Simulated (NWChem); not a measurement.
Species: AlH$_{4}$O$_{3}$F; SMILES of its parts O.[OH][Al]([F])[OH]

```xyz
9

Al     0.0022     0.2365     0.1278
F      1.4082    -0.0792     0.9846
O     -0.2694     1.8401    -0.4238
H      0.4534     2.4778    -0.3895
O     -1.3932    -0.7443     0.4474
H     -2.2083    -0.3412     0.7663
O      0.4488    -1.0379    -1.3375
H     -0.3342    -1.6181    -1.2257
H      1.2284    -1.5422    -1.0414
```
Atoms are numbered in this order, from 1.

Computed with NWChem. Pople sets run with spherical d functions. All runs use the structure optimised with B3LYP/6-31G* (spherical d). Static field.

```tsv
level	basis functions	isotropic polarisability (bohr³)	anisotropy (bohr³)
PBE/6-31G*	82	31.2	6.0
PBE/6-31+G*	102	37.1	4.0
PBE/def2-SVP	94	30.5	6.1
PBE/def2-SVPD	148	?	4.2
PBE/def2-TZVP	185	37.0	4.9
PBE/aug-cc-pVDZ	155	42.3	4.4
```

### Question
Fill in the missing entries.

### Answer

- PBE/def2-SVPD, isotropic polarisability (bohr³): 41.9
